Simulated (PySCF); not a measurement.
## Ions at one geometry of LrOCl

PySCF 2.14.0, RKS PBE0, Lr Stuttgart RSC 1997 with ECP60, O def2-SVP, Cl def2-SVP; non-relativistic Hamiltonian with scalar-relativistic core potentials where named; density fitting; no spin-orbit coupling; singlets restricted, open shells unrestricted. The geometry is relaxed for charge 0, singlet, vacuum:

```xyz
3

Lr    0.1346    0.0000   -0.3861
O     1.5824    0.0000    0.7371
Cl   -1.9021    0.0000    0.9675
```

Energies count from the relaxed state; an electron taken off or put on is at rest in vacuum. Charges and spins are Mulliken's.

```json
{"state": "charge 0, singlet, vacuum", "energy (eV)": "0.00", "spin squared": "0.00", "charge on Lr1 (e)": "0.75", "spin on Lr1 (e)": "0.00", "dipole about the centre of mass (D)": "7.53"}
{"state": "charge -1, doublet, vacuum", "energy (eV)": "-1.67", "spin squared": "0.75", "charge on Lr1 (e)": "-0.12", "spin on Lr1 (e)": "0.99", "dipole about the centre of mass (D)": "4.28"}
```

Problem. What does the state charge +1, doublet, vacuum give?

Solution. energy (eV) 9.06, spin squared 0.76, charge on Lr1 (e) 1.31, spin on Lr1 (e) -0.02, dipole about the centre of mass (D) 4.99.

With an electron taken off (doublet) the charges change, summed by element, by Lr +0.57 e, O +0.26 e, Cl +0.18 e. The vertical ionisation energy is 9.06 eV, against −ε(HOMO) = 7.06 eV of the relaxed state. The level lies 2.0 eV too high, as is usual for semilocal functionals and global hybrids, which keep a self-interaction error.

With an electron put on (doublet) the charges change, summed by element, by Lr -0.86 e, O -0.05 e, Cl -0.08 e. The vertical electron affinity is 1.67 eV, against −ε(LUMO) = 3.19 eV of the relaxed state. The basis has no diffuse functions, which an added electron needs.

Open shells may have lower solutions than those found.

No other spin state of this charge was computed.

Cost: 4 timed runs behind this (inputs of 3 atoms) needed 2.3 to 24 s of wall time each, on 2 threads of AMD EPYC 9R45 (Zen 5). The hosts were shared, so the times are rough.
